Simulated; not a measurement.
`B[SiH2]CN` + `O[SiH2]S[SiH3]` → `BO[SiH2]S[SiH3]` + `NC[SiH3]`  (cleavage of the B–Si bond)

Isolated molecules relaxed with PBE0-D4/def2-TZVP; ΔE leaves out vibrations. CBS: MP2 limit from def2 TZ/QZ plus the TZ coupled-cluster correction, frozen cores. DFT in def2-TZVPP. Each species was taken in one conformer, which may not be the lowest.

`B[SiH2]CN`:

```xyz
12

B    -2.126   -0.979   -0.453
Si   -0.769    0.393    0.107
C     1.024   -0.110   -0.198
N     1.951    0.887    0.319
H    -1.833   -2.086   -0.801
H    -3.292   -0.711   -0.423
H    -1.055    1.708   -0.537
H    -0.959    0.586    1.582
H     1.169   -1.129    0.196
H     1.156   -0.185   -1.284
H     2.913    0.605    0.178
H     1.821    1.021    1.314
```

`O[SiH2]S[SiH3]`:

Z-matrix (Å, degrees):
```
Si
S 1 2.133
O 1 1.643 2 112.7
H 1 1.484 2 104.2 3 122.4
H 1 1.478 2 111.2 3 -117.0
Si 2 2.142 1 97.8 3 56.4
H 3 0.959 1 117.4 2 55.1
H 6 1.485 2 110.0 1 38.0
H 6 1.483 2 106.7 1 157.7
H 6 1.484 2 111.2 1 -83.2
```

`BO[SiH2]S[SiH3]`:

Cartesian coordinates in Å:
```
B -0.263 -1.074 1.945
O -1.123 -0.196 1.393
Si -1.470 0.377 -0.114
S -0.403 -0.600 -1.669
Si 1.454 0.439 -1.413
H -0.304 -1.218 3.134
H 0.512 -1.680 1.256
H -1.148 1.823 -0.098
H -2.906 0.131 -0.361
H 1.445 1.718 -2.165
H 2.522 -0.446 -1.934
H 1.686 0.726 0.026
```

`NC[SiH3]`:

Cartesian coordinates in Å:
```
N 0.850 -1.243 -0.155
C -0.017 -0.196 -0.684
Si -0.686 0.862 0.723
H 1.658 -0.844 0.306
H 1.195 -1.842 -0.894
H -0.879 -0.665 -1.170
H 0.448 0.454 -1.442
H 0.451 1.397 1.523
H -1.563 0.066 1.619
H -1.457 2.011 0.174
```

| species | PBE energy (Eh) |
| --- | --- |
| `B[SiH2]CN` | -411.68482 |
| `O[SiH2]S[SiH3]` | -1055.60732 |
| `BO[SiH2]S[SiH3]` | -1081.03994 |
| `NC[SiH3]` | -386.30873 |

Task: Work out ΔE.

Result: ΔE = (-1081.03994) + (-386.30873) − (-411.68482) − (-1055.60732) = -0.05653 Eh = -35.5 kcal/mol. CCSD(T)/CBS gives -38.2 kcal/mol.

Largest T1 diagnostic among the species: 0.013.

The D4 term adds −0.8 kcal/mol with B3LYP and −0.5 kcal/mol with PBE0; it sums over pairs of atoms, weighted by their polarisabilities, and B3LYP, whose exchange is more repulsive, gets the larger term.

B3LYP here is the variant with VWN-RPA as its local correlation; programs differ in this.

Wall-clock times of runs on species here (10 to 12 atoms): PBE0-D4/def2-TZVPP single point (4 runs), 1.9 to 6 s each on 2 to 4 threads; PBE0-D4/def2-TZVP relaxation (4 runs), 18 s to 2.4 min each on 2 to 4 threads; PBE0-D4/def2-TZVP vibrational analysis (2 runs), 81 s to 3.7 min each on 2 threads; CCSD(T)/def2-TZVPP single point (4 runs), 38 s to 11 min each on 2 to 4 threads. They ran on Arm Neoverse V1 or Arm Neoverse V2 (where recorded). Some hosts were shared, and the program was a development build.
